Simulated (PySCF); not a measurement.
Cm(2+) (curium, charge +2) across methods

[Rn] 5f7 7p1, high-spin 9P determinant (an excited configuration). Computed with PySCF 2.14 in cc-pVDZ-X2C (9s8p6d4f1g, 100 functions), with scalar relativity by spin-free X2C-1e.

```json
{"method": "UHF", "E (hartree)": "-31218.15812", "mean ε 6p β (eV)": "-46.521", "mean ε 5f α (eV)": "-33.242", "mean ε 7p α (eV)": "-13.828", "Σ⟨r²⟩ (bohr²)": "70.85", "⟨S²⟩": "20.009"}
{"method": "LDA", "E (hartree)": "-31209.57", "mean ε 6p β (eV)": "-41.464", "mean ε 5f α (eV)": "-25.177", "mean ε 7p α (eV)": "-12.543", "Σ⟨r²⟩ (bohr²)": "68.99", "⟨S²⟩": "20.002"}
{"method": "PBE", "E (hartree)": "-31227.62", "mean ε 6p β (eV)": "-41.051", "mean ε 5f α (eV)": "-25.045", "mean ε 7p α (eV)": "-12.539", "Σ⟨r²⟩ (bohr²)": "69.21", "⟨S²⟩": "20.002"}
{"method": "PBE0", "E (hartree)": "-31226.74", "mean ε 6p β (eV)": "-42.781", "mean ε 5f α (eV)": "-27.312", "mean ε 7p α (eV)": "-12.970", "Σ⟨r²⟩ (bohr²)": "69.37", "⟨S²⟩": "20.003"}
```

(1) Estimate the same row for r2SCAN.

Spin-orbit coupling, absent here, splits the open shell strongly.

Results:

(1) E (hartree) = -31226.60; mean ε 6p β (eV) = -41.610; mean ε 5f α (eV) = -25.389; mean ε 7p α (eV) = -12.538; Σ⟨r²⟩ (bohr²) = 69.19; ⟨S²⟩ = 20.005.
